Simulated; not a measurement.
Reaction (substitution at a C–O bond): `COCCO` + `[OH][InH2]` → `C[O][InH2]` + `OCCO`

Gas-phase electronic energies from the program, PBE0-D4/def2-TZVP geometries. CCSD(T)/CBS is the MP2 limit (def2-TZVPP, def2-QZVPP) plus CCSD(T) − MP2 in def2-TZVPP, frozen cores. This one scheme is used for every species. Functionals use def2-TZVPP. Elements past krypton have def2 core potentials. For In outer-core shells are correlated without core-valence functions, which leaves a few kJ/mol of doubt a bond. Each species was taken in one conformer, which may not be the lowest.

```json
{"level": "PBE-D4", "ΔE (eV)": "0.21"}
{"level": "PBE0-D4", "ΔE (eV)": "0.22"}
{"level": "ωB97X-V", "ΔE (eV)": "0.24"}
{"level": "MP2/def2-QZVPP", "ΔE (eV)": "0.26"}
```

(1) What does CCSD(T)/CBS give? (Estimate.)

Largest T1 diagnostic among the species: 0.017.

## Answers

(1) The program gave: +0.24 eV. The listed levels differ from it by -0.03, -0.02, 0.00, 0.02 eV.

CCSD(T)/CBS has its own doubt, a few kJ/mol and more with outer-core shells, so smaller differences from it don't rank the levels.

Wall times of runs on species here (5 to 13 atoms): PBE0-D4/def2-TZVPP single point (4 runs), 0.96 to 4.1 s each; PBE0-D4/def2-TZVP vibrational analysis (2 runs), 24 to 48 s each. They ran on 2 to 4 threads of AMD EPYC 7R13 or Arm Neoverse V2. The hosts were shared, so the times are rough. The program was a development build.
